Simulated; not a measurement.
Reaction (redistribution): `C[Si](C)(N)F` + `[OH][GeH2][Br]` → `C[Si](N)(O)F` + `[CH3][GeH2][Br]`

Isolated molecules relaxed with PBE0-D4/def2-TZVP; ΔE leaves out vibrations. CCSD(T)/CBS is the MP2 limit (def2-TZVPP, def2-QZVPP) plus CCSD(T) − MP2 in def2-TZVPP, frozen cores. DFT in def2-TZVPP. B3LYP here is the variant with VWN-RPA as its local correlation; programs differ in this. For Br, Ge outer-core shells are correlated without core-valence functions, which leaves a few kJ/mol of doubt a bond. Scalar relativity is left out up to krypton. Each species was taken in one conformer, which may not be the lowest.

| species | B3LYP-D4 energy (Eh) |
| --- | --- |
| `C[Si](C)(N)F` | -525.40816 |
| `[OH][GeH2][Br]` | -4728.37002 |
| `C[Si](N)(O)F` | -561.37969 |
| `[CH3][GeH2][Br]` | -4692.42561 |

(1) Work out ΔE.

Largest T1 diagnostic among the species: 0.010.

## Answers

(1) ΔE = (-561.37969) + (-4692.42561) − (-525.40816) − (-4728.37002) = -0.02712 Eh = -71.2 kJ/mol. CCSD(T)/CBS gives -76.5 kJ/mol.

From PBE to PBE0 (25 % exact exchange), in def2-TZVPP and without D4, ΔE moves by −6.0 kJ/mol. Leaving LDA and LC-ωPBE aside and taking each functional with its dispersion term where it has one, the values, not all of them listed here, spread over 13.9 kJ/mol, from BHLYP-D4 to revPBE-D4. LDA lies −6.1 kJ/mol from PBE without D4.

Wall-clock times of runs on species here (6 to 13 atoms): LC-wPBE/def2-TZVPP single point (3 runs), 1 to 1.9 s each; PBE0-D4/def2-TZVPP single point (4 runs), 1.1 to 2.6 s each; MP2/def2-QZVPP single point (4 runs), 7.5 to 20 s each; PBE0-D4/def2-TZVP vibrational analysis (4 runs), 38 s to 2.5 min each. They ran on 2 to 4 threads of various AMD EPYC, Arm Neoverse and Intel Xeon processors. The hosts were shared, and the program was a development build.
